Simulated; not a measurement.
The technetium ion Tc3+, 40 electrons, occupied as [Kr] 4d3.5 5p0.5 (fractional occupations, a model configuration). Method: Dirac Kohn-Sham, PBE, spin-unpolarised, spherical densities, point nucleus; open shells are shared between the two j in proportion to 2j + 1; computed with a radial shooting solver on a logarithmic mesh with Libxc functionals.

Normalised radial functions P(r) = r R(r) (large component), r in bohr:

r,4p3/2,4d3/2
0.001355,0.0007,0.0000
0.001565,0.0009,0.0000
0.001821,0.0013,0.0000
0.002104,0.0017,0.0000
0.002449,0.0022,0.0000
0.002828,0.0029,0.0000
0.003292,0.0039,0.0000
0.003802,0.0051,0.0000
0.004426,0.0068,0.0001
0.005112,0.0090,0.0001
0.005951,0.0119,0.0002
0.006873,0.0155,0.0002
0.008001,0.0204,0.0004
0.009241,0.0264,0.0005
0.01076,0.0344,0.0008
0.01242,0.0442,0.0012
0.01446,0.0570,0.0018
0.0167,0.0722,0.0026
0.01945,0.0918,0.0039
0.02246,0.1142,0.0057
0.02614,0.1422,0.0085
0.03019,0.1728,0.0122
0.03515,0.2089,0.0178
0.04059,0.2456,0.0253
0.04726,0.2847,0.0363
0.05458,0.3191,0.0505
0.06354,0.3478,0.0704
0.07338,0.3620,0.0951
0.08542,0.3562,0.1281
0.09865,0.3241,0.1664
0.1148,0.2560,0.2141
0.1326,0.1564,0.2645
0.1544,0.0170,0.3200
0.1783,-0.1382,0.3697
0.2076,-0.3073,0.4116
0.2398,-0.4478,0.4327
0.2791,-0.5441,0.4253
0.3223,-0.5585,0.3818
0.3753,-0.4728,0.2914
0.4334,-0.2930,0.1630
0.5045,-0.0172,-0.0120
0.5827,0.2899,-0.2031
0.6783,0.6104,-0.4127
0.7834,0.8603,-0.5981
0.912,1.0231,-0.7566
1.053,1.0597,-0.8525
1.226,0.9800,-0.8850
1.416,0.8221,-0.8512
1.648,0.6145,-0.7584
1.904,0.4208,-0.6340
2.216,0.2513,-0.4859
2.56,0.1367,-0.3489
2.98,0.0623,-0.2237
3.441,0.0253,-0.1324
4.006,0.0081,-0.0671
4.627,0.0023,-0.0306
5.386,0.0005,-0.0113
6.221,0.0001,-0.0036
7.242,0.0000,-0.0008
8.363,0.0000,-0.0002
9.736,0.0000,0.0000
11.24,0.0000,0.0000
13.09,0.0000,0.0000

4p3/2: eigenvalue -77.107 eV, 2 radial nodes at r = 0.157, 0.509 bohr, <r> = 1.16 bohr, 90 % of the charge inside 1.71 bohr. 4d3/2: eigenvalue -37.635 eV, 1 radial node at r = 0.500 bohr, <r> = 1.48 bohr, 90 % of the charge inside 2.29 bohr.

The calculation behind this needed 0.11 s (wall time) on one thread (processor not recorded).
